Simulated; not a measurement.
Lv, configuration [Rn] 5f14 6d10 7s2 7p4 (a chosen configuration; the ground configuration is not known). All-electron calculation, Dirac Kohn-Sham, BLYP, spin-unpolarised, spherical densities, point nucleus; open shells fill j = l - 1/2 first. Program: a radial shooting solver on a logarithmic mesh with Libxc functionals.

Unscreened Slater integrals over Kohn-Sham orbitals (cm^-1). Large and small components are both included.

integral          value
F0(7p3/2,7p3/2)   57005
F2(7p3/2,7p3/2)   30106
F0(7p3/2,7p1/2)   66100
G2(7p3/2,7p1/2)   27047
F0(7p3/2,7s1/2)   69060
G1(7p3/2,7s1/2)   25108
F0(7p3/2,6d5/2)   71781
F2(7p3/2,6d5/2)   21531
G1(7p3/2,6d5/2)  8055.9
G3(7p3/2,6d5/2)  6635.6
F0(7p1/2,7p1/2)   83576
F0(7p1/2,7s1/2)   90750
G1(7p1/2,7s1/2)   60138
F0(7p1/2,6d5/2)   98563
G3(7p1/2,6d5/2)   22607
F0(7s1/2,7s1/2)  100580
F0(7s1/2,6d5/2)  112650
G2(7s1/2,6d5/2)   40505
F0(6d5/2,6d5/2)  135470
F2(6d5/2,6d5/2)   72576
F4(6d5/2,6d5/2)   49060

Time and hardware: the run behind this took 0.35 s of wall time on one thread (processor not recorded).
